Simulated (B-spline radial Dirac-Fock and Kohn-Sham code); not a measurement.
# Core-level shifts of americium with charge state

Calculated with a B-spline atomic structure program, using relaxed Dirac-Fock hole states (ΔSCF) with Breit and QED corrections and a finite nucleus. Each ion is free and in its tabulated ground configuration. Electron correlation is not included.

Reference: Am³⁷⁺, [Kr] 4d10 4f12, with L3 19815.6 eV, M2 7023.7 eV, M5 5168.0 eV, N3 2358.2 eV, N4 2077.0 eV. Shifts from it, in eV (a dash: the subshell is empty, belongs to an open shell averaged over j, or its hole state is left out as unreliable):

```csv
ion,configuration,L3,M2,M5,N3,N4
Am³⁸⁺,[Kr] 4d10 4f11,+81.9,+82.0,+81.6,+67.1,+67.1
Am³⁹⁺,[Kr] 4d10 4f10,+165.3,+165.5,+164.6,+135.0,+135.0
Am⁴⁰⁺,[Kr] 4d10 4f9,+250.1,+250.3,+249.0,+203.7,+203.9
Am⁴¹⁺,[Kr] 4d10 4f8,+336.5,+336.5,+334.8,+273.2,+273.6
Am⁴²⁺,[Kr] 4d10 4f7,+424.3,+424.1,+421.9,+343.5,+344.2
Am⁴³⁺,[Kr] 4d10 4f6,+513.6,+513.1,+510.3,+414.6,+415.6
```
